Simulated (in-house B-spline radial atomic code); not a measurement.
Ionisation energies along the 104-electron series, configuration [Rn] 5f14 6d4, as differences of self-consistent energies. Dirac energy differences include first-order Breit, QED and recoil terms. NIST's values go from ground level to ground level; the uncertainty of those that are theory runs from under 0.1 % in few-electron ions to several per cent in heavy many-electron ones. Computed with a radial B-spline atomic code at the basis-set limit: Dirac-Hartree-Fock, average of the configuration, finite nuclei.

For ions that NIST doesn't list, the configuration is carried over from the isoelectronic series.

```
  ion  configuration after  ionisation energy (eV)  IE/(q+1)² (eV)  Breit and QED recoil part (eV)  tabulated value (eV)  tabulated kind  computed minus tabulated (eV)
 Bh3+        [Rn] 5f14 6d3                   34.98           2.186                        0.006577                  37.3  semi-empirical                          -2.32
 Hs4+        [Rn] 5f14 6d3                   48.88          1.9553                       0.0037639                  51.2  semi-empirical                          -2.32
 Mt5+        [Rn] 5f14 6d3                       ?               ?                               ?                     -               -                              -
 Ds6+        [Rn] 5f14 6d3                       ?               ?                               ?                     -               -                              -
 Rg7+        [Rn] 5f14 6d3                   97.75          1.5273                       -0.012685                     -               -                              -
 Cn8+        [Rn] 5f14 6d3                  116.19          1.4344                        -0.02053                     -               -                              -
Fl10+        [Rn] 5f14 6d3                  156.07          1.2898                       -0.039562                     -               -                              -
Mc11+        [Rn] 5f14 6d3                  177.46          1.2324                       -0.050732                     -               -                              -
Lv12+        [Rn] 5f14 6d3                  199.78          1.1822                       -0.063015                     -               -                              -
Ts13+        [Rn] 5f14 6d3                       ?               ?                               ?                     -               -                              -
Og14+        [Rn] 5f14 6d3                  247.19          1.0986                        -0.09095                     -               -                              -
```

(1) Fill in the row of Mt5+.

(2) Fill in the row of Ds6+.

(3) Fill in the row of Ts13+.

Where a p, d or f electron is removed, the computed value is a mean over both j, so it misses the tabulated one by a part of the spin-orbit splitting; averaging over terms and missing correlation add to the gap, relatively most at low charge.

## Answers

(1) ionisation energy (eV): 64.04; IE/(q+1)² (eV): 1.7788; Breit and QED recoil part (eV): -0.00048096.

(2) ionisation energy (eV): 80.35; IE/(q+1)² (eV): 1.6397; Breit and QED recoil part (eV): -0.0059864.

(3) ionisation energy (eV): 223.03; IE/(q+1)² (eV): 1.1379; Breit and QED recoil part (eV): -0.076414.

Cost: 22 timed runs behind this took 1.2 to 3 s of wall time each (median 1.8 s), on one thread (processor not recorded).
